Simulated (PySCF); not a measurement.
**Gd(III) with different ligands**

Computed with PySCF 2.14.0, PBE0, def2-SVP on the ligands, density fitting, scalar-relativistic core potentials, no spin-orbit coupling, vacuum. The metal has lcecp-1-SVP with ECP53. Each complex is relaxed within the symmetry of a template of the same shape. Distances are means of the shortest metal–ligand contacts, charges and spins Mulliken's; removal energies are rigid, with the ligand's formal charge and no counterpoise, so too large; for an anion taken off a cation in vacuum most of it is the attraction of opposite charges, and multiply charged cations can part far more cheaply with an electron moved from ligand to metal. lcecp potentials hold a fixed number of 4f electrons in the core, out of states, spins and gaps. Ligands: Cp cyclopentadienyl, MeCOO acetate, mal malondialdehyde enolate.

Problem. Order these by the energy to remove one first-named ligand, lowest first.
A. [Gd(Cp)]2+
B. [Gd(MeCOO)]2+
C. [Gd(mal)]2+

Solution. A (24.92), B (25.14), C (26.25).

Problem. What else do they give?

Solution. 
```json
{"complex": "[Gd(MeCOO)]2+", "point group": "Cs", "M–first ligand (Å)": "2.117", "charge on M (e)": "1.88", "removal of one first-named ligand (eV)": "25.14", "strongest infrared band, degenerate modes summed (cm⁻¹)": "1540", "unstable modes (below −25 cm⁻¹)": "0"}
{"complex": "[Gd(mal)]2+", "point group": "C2v", "M–first ligand (Å)": "2.067", "charge on M (e)": "1.85", "removal of one first-named ligand (eV)": "26.25", "strongest infrared band, degenerate modes summed (cm⁻¹)": "1574", "unstable modes (below −25 cm⁻¹)": "0"}
{"complex": "[Gd(Cp)]2+", "point group": "C5v", "M–first ligand (Å)": "2.533", "charge on M (e)": "1.52", "removal of one first-named ligand (eV)": "24.92", "strongest infrared band, degenerate modes summed (cm⁻¹)": "3223", "unstable modes (below −25 cm⁻¹)": "0"}
```

One start shape was tried for each, so a minimum needn't be the lowest isomer.

Time and hardware: 12 timed runs behind this (inputs of 8 to 11 atoms) took 0.1 s to 2.2 min of wall time each (median 26 s), on 2 threads of various AMD EPYC, Arm Neoverse and Intel Xeon processors. The hosts were shared, so the times are rough.
